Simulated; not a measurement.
The gradient vanishes at this geometry of GaF2 (point group C2v).

```xyz
3

Ga     0.5144     0.0000     0.0000
F     -0.4027     0.0000     1.5296
F     -0.4027     0.0000    -1.5296
```
Charge 0, spin multiplicity 2.

### Question
Minimum or saddle, according to PBE/def2-TZVP, unrestricted as run?

### Answer
Minimum. Harmonic wavenumbers (cm⁻¹): 161, 593, 635. At this point <S²> = 0.75.
